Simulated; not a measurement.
BCl, singlet, geometry from GFN2-xTB.

Here is a job for the program.
Input:
```yaml
crystal:
  periodic: [false, false, false]
  atoms:
    - {symbol: B, position_ang: [-0.00000000, -0.00000000, -1.22002676]}
    - {symbol: Cl, position_ang: [0.00000000, 0.00000000, 0.35883140]}
basis:
  gaussian:
    orbitals: def2-SV_P_.json
hamiltonian:
  xc: r2scan
```
The basis file holds def2-SV(P) in the JSON format of the Basis Set Exchange.

Question: What does this run give for the number of basis functions, total energy?

Answer: 
```json
{
  "number_of_basis_functions": "32",
  "total_energy": "-484.7535 Eh"
}
```
